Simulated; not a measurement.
Reactions of H6OSiSn (`[SiH3][O][SnH3]`).

Program: an electronic-structure code. Geometries: PBE0-D4/def2-TZVP. ΔE: electronic, gas phase. CCSD(T)/CBS adds triple-zeta CCSD(T) − MP2 to the extrapolated MP2 energy (def2 sets, frozen cores). This one scheme is used for every species, atoms too. Functionals use def2-TZVPP. B3LYP here is the variant with VWN-RPA as its local correlation; programs differ in this. Open shells (•) are unrestricted, without spin–orbit coupling. Spin–orbit coupling would lower the free atoms: a little for O, Si; strongly for Sn. Elements past krypton have def2 core potentials. For Sn outer-core shells are correlated without core-valence functions, so the limit isn't a true one: a few kJ/mol of doubt a bond, and 10 to 20 or more in all where bonds break to atoms. One conformer a species, not always the lowest.

```tsv
reaction	r2SCAN-D4 (kJ/mol)	PBE-D4 (kJ/mol)	ωB97X-V (kJ/mol)	B3LYP-D4 (kJ/mol)	CCSD(T)/CBS(def2) (kJ/mol)
`[SiH3][O][SnH3]` + `OB(S)Cl` → `[SiH3]OB(S)Cl` + `[OH][SnH3]`	22	20	23	20	22
`[SiH3][O][SnH3]` + `O=C=[N][AlH][F]` → `O=C=[N][SnH3]` + `[F][AlH][O][SiH3]`	-28	-27	-30	-29	-31
`[SiH3][O][SnH3]` + `CC(F)CCl` → `[SiH3][O][SnH2][Cl]` + `CC(C)F`	-165	-158	-160	-164	-166
`[SiH3][O][SnH3]` → 6 H• + O• + Si• + Sn•	2569	2538	2608	2569	2608
`[SiH3][O][SnH3]` + `CNB[SiH3]` → `CN([SiH3])B[SiH3]` + `[OH][SnH3]`	79	70	78	79	77
```

Largest T1 diagnostic: 0.016, for `O=C=[N][AlH][F]`.

Wall times of runs on species here (6 to 15 atoms): PBE-D4/def2-TZVPP single point (12 runs), 0.8 to 4.1 s each; B3LYP-D4/def2-TZVPP single point (12 runs), 1 to 7 s each; PBE0-D4/def2-TZVP relaxation (12 runs), 5.5 to 38 s each; PBE0-D4/def2-TZVP vibrational analysis (10 runs), 21 s to 3.5 min each. They ran on 2 to 4 threads of various AMD EPYC, Arm Neoverse and Intel Xeon processors (where recorded). Some hosts were shared, and the program was a development build.
